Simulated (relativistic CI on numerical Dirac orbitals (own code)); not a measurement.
## Electric-dipole lines of Og⁴⁵⁺

These numbers are calculated, not measured: Dirac-Coulomb-Breit CI, separate exchange-only KLI orbitals for each configuration, a model potential for QED, unscaled Slater integrals (own radial code, finite nucleus).

CI space (outside the closed core [Kr] 4d10 4f14): 5s2.5p6.5d5, 5s2.5p6.5d4.5f, 5s2.5p5.5d6, 5s2.5p6.5d3.5f.6s, 5s2.5p6.5d4.6p, 5s2.5p6.5d3.6s.6p, 5s2.5p6.5d3.6s2, 5s2.5p6.5d2.5f.6s2, 5s2.5p6.5d2.6s2.6p, 5p6.5d7, 5p5.5d8. Double excitations out of closed p, d and f shells are left out; levels of such configurations are missing from the list, as are those of other unlisted configurations, and high levels can miss mixing partners.

```csv
λ vac (nm),Lower,Upper,A (s⁻¹),E lower (cm⁻¹),E upper (cm⁻¹)
3.8710,5s2.5p6.5d5 2D_5/2 [1],5s2.5p6.5d4.5f 2D°_5/2 [131],1.03e+13,0,2583303
3.8789,5s2.5p6.5d5 2D_5/2 [1],5s2.5p6.5d4.5f 2D°_3/2 [129],3.80e+12,0,2578074
3.8817,5s2.5p6.5d5 2D_5/2 [1],5s2.5p6.5d4.5f 2G°_7/2 [128],2.31e+12,0,2576222
3.8860,5s2.5p6.5d5 2D_5/2 [1],5s2.5p6.5d4.5f 2F°_7/2 [127],7.28e+12,0,2573349
3.8860,5s2.5p6.5d5 2D_5/2 [1],5s2.5p6.5d4.5f 2P°_3/2 [126],4.35e+12,0,2573341
3.9081,5s2.5p6.5d5 2D_5/2 [1],5s2.5p5.5d6 2D°_3/2 [124],1.53e+12,0,2558814
4.0176,5s2.5p6.5d5 2D_5/2 [1],5s2.5p5.5d6 4D°_7/2 [104],4.05e+11,0,2489029
4.1607,5s2.5p6.5d5 6S_5/2 [2],5s2.5p6.5d4.5f 2F°_7/2 [172],6.90e+11,395314,2798740
4.1790,5s2.5p6.5d5 6S_5/2 [2],5s2.5p6.5d4.5f 4D°_7/2 [167],4.68e+11,395314,2788219
4.1993,5s2.5p6.5d5 2H_11/2 [5],5s2.5p6.5d4.5f 4I°_9/2 [189],4.15e+11,438833,2820171
4.2234,5s2.5p6.5d5 4G_7/2 [3],5s2.5p6.5d4.5f 2F°_7/2 [172],4.28e+11,430966,2798740
4.2249,5s2.5p6.5d5 2H_11/2 [5],5s2.5p6.5d4.5f 4H°_9/2 [177],4.09e+11,438833,2805758
4.2398,5s2.5p6.5d5 2H_11/2 [5],5s2.5p6.5d4.5f 4F°_9/2 [171],7.89e+11,438833,2797436
4.2679,5s2.5p6.5d5 2G_9/2 [6],5s2.5p6.5d4.5f 4F°_9/2 [171],4.30e+11,454341,2797436
4.6919,5s2.5p6.5d5 4G_7/2 [3],5s2.5p6.5d4.5f 4F°_9/2 [125],2.87e+11,430966,2562313
4.7136,5s2.5p6.5d5 6S_5/2 [2],5s2.5p6.5d4.5f 4D°_7/2 [111],4.35e+11,395314,2516839
4.7246,5s2.5p6.5d5 4G_7/2 [3],5s2.5p5.5d6 2F°_7/2 [120],3.03e+11,430966,2547532
4.7307,5s2.5p6.5d5 2H_11/2 [5],5s2.5p6.5d4.5f 2H°_11/2 [122],4.69e+11,438833,2552674
4.7439,5s2.5p6.5d5 2G_9/2 [6],5s2.5p6.5d4.5f 4F°_9/2 [125],5.66e+11,454341,2562313
4.7468,5s2.5p6.5d5 2H_11/2 [5],5s2.5p5.5d6 2G°_9/2 [119],7.10e+11,438833,2545505
4.7574,5s2.5p6.5d5 2F_7/2 [8],5s2.5p5.5d6 2F°_5/2 [130],1.27e+12,478191,2580159
4.7653,5s2.5p6.5d5 2D_3/2 [10],5s2.5p6.5d4.5f 4F°_3/2 [133],1.06e+12,534965,2633477
4.7656,5s2.5p6.5d5 4G_7/2 [3],5s2.5p5.5d6 4D°_5/2 [116],3.98e+11,430966,2529358
4.7657,5s2.5p6.5d5 2G_9/2 [6],5s2.5p6.5d4.5f 2H°_11/2 [122],6.64e+11,454341,2552674
4.7664,5s2.5p6.5d5 2F_7/2 [8],5s2.5p6.5d4.5f 2G°_7/2 [128],6.95e+11,478191,2576222
4.7678,5s2.5p6.5d5 4G_7/2 [3],5s2.5p5.5d6 2G°_9/2 [114],2.71e+11,430966,2528366
4.7762,5s2.5p6.5d5 6S_5/2 [2],5s2.5p5.5d6 4D°_7/2 [104],4.85e+11,395314,2489029
4.7774,5s2.5p6.5d5 2G_9/2 [6],5s2.5p5.5d6 2F°_7/2 [120],9.51e+11,454341,2547532
4.7813,5s2.5p6.5d5 4G_7/2 [3],5s2.5p6.5d4.5f 2D°_5/2 [113],3.79e+11,430966,2522439
4.7858,5s2.5p6.5d5 2H_11/2 [5],5s2.5p5.5d6 2G°_9/2 [114],4.30e+11,438833,2528366
4.7926,5s2.5p6.5d5 2D_5/2 [7],5s2.5p5.5d6 2D°_5/2 [123],7.16e+11,466187,2552719
4.7942,5s2.5p6.5d5 4G_7/2 [3],5s2.5p6.5d4.5f 4D°_7/2 [111],4.68e+11,430966,2516839
4.7982,5s2.5p6.5d5 2F_7/2 [8],5s2.5p6.5d4.5f 4F°_9/2 [125],3.81e+11,478191,2562313
4.8159,5s2.5p6.5d5 4D_3/2 [4],5s2.5p5.5d6 4F°_5/2 [107],4.77e+11,435801,2512255
4.8175,5s2.5p6.5d5 4G_7/2 [3],5s2.5p5.5d6 2G°_9/2 [106],3.33e+11,430966,2506722
4.8194,5s2.5p6.5d5 2H_11/2 [5],5s2.5p5.5d6 2H°_11/2 [109],5.51e+11,438833,2513760
4.8197,5s2.5p6.5d5 2H_11/2 [5],5s2.5p6.5d4.5f 2I°_13/2 [108],8.78e+11,438833,2513649
4.8214,5s2.5p6.5d5 6S_5/2 [2],5s2.5p5.5d6 6P°_3/2 [97],6.67e+11,395314,2469385
4.8227,5s2.5p6.5d5 2D_5/2 [7],5s2.5p6.5d4.5f 2F°_7/2 [118],6.94e+11,466187,2539721
4.8286,5s2.5p6.5d5 2D_3/2 [10],5s2.5p6.5d4.5f 4G°_5/2 [132],7.77e+11,534965,2605958
4.8364,5s2.5p6.5d5 6S_5/2 [2],5s2.5p5.5d6 4P°_5/2 [94],4.78e+11,395314,2462969
4.8464,5s2.5p6.5d5 2D_5/2 [1],5s2.5p6.5d4.5f 4F°_7/2 [48],7.59e+11,0,2063368
4.8557,5s2.5p6.5d5 2G_9/2 [6],5s2.5p5.5d6 2H°_11/2 [109],2.82e+11,454341,2513760
4.8648,5s2.5p6.5d5 2D_5/2 [1],5s2.5p5.5d6 2P°_3/2 [47],5.38e+11,0,2055590
4.8695,5s2.5p6.5d5 2D_5/2 [1],5s2.5p5.5d6 2D°_5/2 [46],7.36e+11,0,2053581
```

Terms are leading LS components. Brackets give the number of a level in order of energy, since labels repeat. The list gives strong lines, with weight on those to low levels, without lines whose two gauges differ by over a factor of 2.5, among the lowest 200 of 1569 levels, so that lines to higher ones, which can be the strongest, are missing. Levels whose partners in the same complex of configurations lie outside the list can be far off, and so can their lines. Rates are taken at the computed energies, electric ones in the length gauge.

At this charge energies of transitions that change n are usually good to better than 1 %, and those within a shell (Δn = 0) to a few per cent.

LS names give the leading component of a level, which can be under half, so a name can repeat, a term be missing and a line seem to break the LS rules.

Run time: the calculation behind this took 1.5 s of wall time on one thread of Arm Neoverse V1. The host was shared with other jobs, which can slow a run.
